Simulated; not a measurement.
Species: Nb@Si16+, charge 1, multiplicity 1, gas phase. Level: B3LYP-D3(BJ)/def2-SVPD // PBE-D3(BJ)/def2-SVP. B3LYP has the VWN-RPA correlation part, as in Gaussian. The multiplicity was assumed; other spin states weren't computed. def2 core potentials replace the inner electrons of Nb. 1 Ha = 27.2114 eV.

```
state (all at the geometry of the parent)  total energy (Ha)
-----------------------------------------  -----------------
parent, N electrons                              -4687.72777
N − 1 electrons                                  -4687.31104
N + 1 electrons                                  -4687.92128
```

**Question.** Work out the vertical ionisation energy, the vertical electron affinity, and from them the chemical potential μ = −(IE + EA)/2, the hardness η = IE − EA and the electrophilicity μ²/(2η).

**Answer.** IE = E(N − 1) − E(N) = 0.41673 Ha = 11.34 eV. EA = E(N) − E(N + 1) = 0.19351 Ha = 5.27 eV. Both are measured against an electron at rest far away. Fundamental gap IE − EA = 6.07 eV. μ = −(11.34 + 5.27)/2 = -8.30 eV. η = 6.07 eV. μ²/(2η) = 5.67 eV.
